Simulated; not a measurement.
Reactions of ClHMoOS₂ (`[OH][Mo](=[S])(=[S])[Cl]`).

Computed with an electronic-structure code on PBE0-D4/def2-TZVP structures; ΔE is electronic, products minus reactants. CCSD(T)/CBS is the MP2 limit (def2-TZVPP, def2-QZVPP) plus CCSD(T) − MP2 in def2-TZVPP, frozen cores. This one scheme is used for every species. DFT in def2-TZVPP. def2 core potentials past Kr. For Mo outer-core shells are correlated without core-valence functions, which leaves a few kJ/mol of doubt a bond. Each species was taken in one conformer, which may not be the lowest.

```csv
reaction,HF/CBS(def2) (kJ/mol),RPA@PBE/def2-TZVPP (kJ/mol),ωB97M-V (kJ/mol)
`[OH][Mo](=[S])(=[S])[Cl]` + NH₃ → `[NH2][Mo](=[S])(=[S])[Cl]` + H₂O,14,11,13
`[OH][Mo](=[S])(=[S])[Cl]` + H₂O → `[OH][Mo]([OH])(=[S])=[S]` + HCl,31,33,32
`[OH][Mo](=[S])(=[S])[Cl]` + NH₃ → `[NH2][Mo]([OH])(=[S])=[S]` + HCl,55,53,54
`[OH][Mo](=[S])(=[S])[Cl]` + CH₄ → `[CH3][Mo]([OH])(=[S])=[S]` + HCl,128,129,130
`[OH][Mo](=[S])(=[S])[Cl]` + `CNC` → `C[N](C)[Mo]([OH])(=[S])=[S]` + HCl,59,25,37
`[OH][Mo](=[S])(=[S])[Cl]` + H–F → `[F][Mo](=[S])(=[S])[Cl]` + H₂O,-21,-15,-18
`[OH][Mo](=[S])(=[S])[Cl]` + H–F → `[OH][Mo]([F])(=[S])=[S]` + HCl,5,13,8
`[OH][Mo](=[S])(=[S])[Cl]` + CH₄ → `[CH3][Mo](=[S])(=[S])[Cl]` + H₂O,98,97,101
`[OH][Mo](=[S])(=[S])[Cl]` + HCl → `[S]=[Mo](=[S])([Cl])[Cl]` + H₂O,-28,-30,-28
```

Give the CCSD(T)/CBS values in the same order. (An estimate is asked.)

The calculation gave: 6, 44, 59, 133, 29, -13, 25, 91, -41 kJ/mol.

Largest T1 diagnostic: 0.025, for `[CH3][Mo]([OH])(=[S])=[S]`, so its coupled-cluster energy is less sure.

Wall times of runs on species here (2 to 14 atoms): CCSD(T)/def2-QZVPP single point (5 runs), 0.75 to 10 s each on 2 threads; PBE0-D4/def2-TZVP vibrational analysis (16 runs), 0.8 s to 4 min each on 2 to 4 threads, plus one NVIDIA H100 GPU for one of the runs. They ran on various AMD EPYC, Arm Neoverse and Intel Xeon processors (where recorded). Some hosts and some GPUs were shared with other jobs. The program was a development build.
